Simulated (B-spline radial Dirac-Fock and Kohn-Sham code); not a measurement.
## X-ray scattering factor of Np⁵⁷⁺

System: neptunium as Np⁵⁷⁺, configuration [Ar] 3d10 4s2 4p6.

Input of the calculation (task.json; shells as n, l, electrons):

```json
{"items": [{
  "Z": 93,
  "q": 57,
  "cfg": [[1, 0, 2], [2, 0, 2], [2, 1, 6], [3, 0, 2], [3, 1, 6], [3, 2, 10], [4, 0, 2], [4, 1, 6]],
  "A": 237,
  "rrms": 5.7436,
  "do": ["scatter"],
  "s": [0.0, 0.05, 0.1, 0.15, 0.2, 0.25, 0.3, 0.35, 0.4, 0.45, 0.5, 0.6, 0.7, 0.8, 0.9, 1.0, 1.1, 1.2, 1.4, 1.6, 1.8, 2.0, 2.5, 3.0, 3.5, 4.0, 5.0, 6.0],
  "pz": [0, 0.1, 0.2, 0.3, 0.4, 0.5, 0.6, 0.8, 1.0, 1.2, 1.4, 1.6, 1.8, 2.0, 2.5, 3.0, 4.0, 5.0, 7.0, 10.0, 15.0, 20.0, 30.0, 40.0, 60.0, 100.0],
  "hv_scatter": [1000, 2000, 8047.8, 10000, 17479.3, 20000, 50000, 200000]
}]}
```

Command: `python xray_run.py task.json out`

Method: Dirac-Fock orbitals of the configuration average with a finite nucleus. Computed with a radial atomic solver. f₀ is the Fourier transform of the spherical electron density, S the Waller-Hartree incoherent function, and s = sin θ/λ. The electron scattering factor follows from the Mott-Bethe formula f_e = 0.023934 Å⁻¹·(Z − f₀)/s².

```tsv
s (Å⁻¹)	f₀	S	f_e (Å)
0	36.000	0.000	–
0.05	35.978	0.022	545.910
0.1	35.910	0.090	136.639
0.15	35.799	0.200	60.847
0.2	35.643	0.354	34.319
0.25	35.445	0.547	22.040
0.3	35.206	0.779	15.369
0.35	34.928	1.046	11.346
0.4	34.611	1.345	8.734
0.45	34.259	1.673	6.943
0.5	33.873	2.026	5.661
0.6	33.009	2.796	3.988
0.7	32.042	3.628	2.977
0.8	30.992	4.497	2.319
0.9	29.883	5.385	1.865
1	28.735	6.275	1.538
1.1	27.568	7.157	1.294
1.2	26.403	8.024	1.107
1.4	24.134	9.697	0.841
1.6	22.023	11.273	0.664
1.8	20.121	12.739	0.538
2	18.441	14.084	0.446
2.5	15.082	16.908	0.298
3	12.532	19.154	0.214
3.5	10.442	21.097	0.161
4	8.719	22.836	0.126
5	6.389	25.742	0.083
6	5.228	27.942	0.058
```

f₀ starts at the number of electrons, 36, and has fallen to half at s ≈ 2.07 Å⁻¹. The sum of ⟨r²⟩ over the electrons is 1.221 bohr². For an ion f_e diverges as s goes to zero, because of the net charge.
